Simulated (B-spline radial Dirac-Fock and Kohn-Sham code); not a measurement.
# Compton profile of Bk⁶⁹⁺

System: the Bk⁶⁹⁺ ion in the configuration [Ar] 3d10.

Calculated with a radial B-spline solver, using the impulse approximation on Dirac-Fock orbitals of the configuration average with a finite nucleus. pz is in atomic units of momentum; subshell profiles are per electron, for a selection of subshells; open shells are spread over both j values by their weights.

```
 pz   J total   J 2p3/2   J 3p1/2   J 3d5/2
  7    0.5917    0.0142    0.0282    0.0225
 10    0.5178    0.0140    0.0239    0.0216
 15    0.3757    0.0132    0.0136    0.0177
 20    0.2550    0.0117   0.00574    0.0119
 30    0.1185   0.00781   0.00128   0.00374
 40   0.06070   0.00442   0.00115   0.00100
 60   0.02106   0.00119  0.000629  8.41e-05
100  0.005291  0.000103  0.000102  1.78e-06
```

Q: What is the peak value J(0), and which subshell contributes most to it?

A: J(0) = 0.6670. The 3d5/2 subshell gives the largest part, 20 %.

Mean momentum ⟨p⟩ by subshell (a.u.): 1s1/2 124, 2s1/2 44.1, 2p1/2 56.8, 2p3/2 44.2, 3s1/2 22.2, 3p1/2 26.3, 3p3/2 22.7, 3d3/2 27.0, 3d5/2 25.9.
